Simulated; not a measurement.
The numbers below are computed, except where a source is named.
Q: All-electron atom: Fm LXIX in [Ar] 3d10 4s2 4p2 (the NIST ground configuration). Level of theory: Dirac Kohn-Sham, PBE, spin-unpolarised, spherical densities, finite nucleus; open shells fill j = l - 1/2 first; Fermi nuclear charge, rms radius 5.89 fm (estimated from 0.836 A^(1/3) + 0.57 fm) (a radial shooting solver on a logarithmic mesh with Libxc functionals).

Spin-orbit splittings of the eigenvalues, e(l+1/2) - e(l-1/2), with zeta = 2 splitting/(2l+1) and mean radii in bohr:

| shell | occ. | splitting (eV) | zeta (eV) | <r> j=l-1/2 | <r> j=l+1/2 |
|---|---|---|---|---|---|
| 2p | 6 | 5869 | 3913 | 0.03943 | 0.05075 |
| 3p | 6 | ? | ? | 0.1187 | 0.1376 |
| 3d | 10 | 281.8 | 112.7 | 0.1177 | 0.1232 |
| 4p | 2 | 507.0 | 338.0 | 0.2466 | 0.2733 |

Estimate the 3p splitting.

A: 1439 eV (zeta = 959.1 eV).

Time and hardware: the run behind this needed 0.09 s of wall time on one thread (processor not recorded).
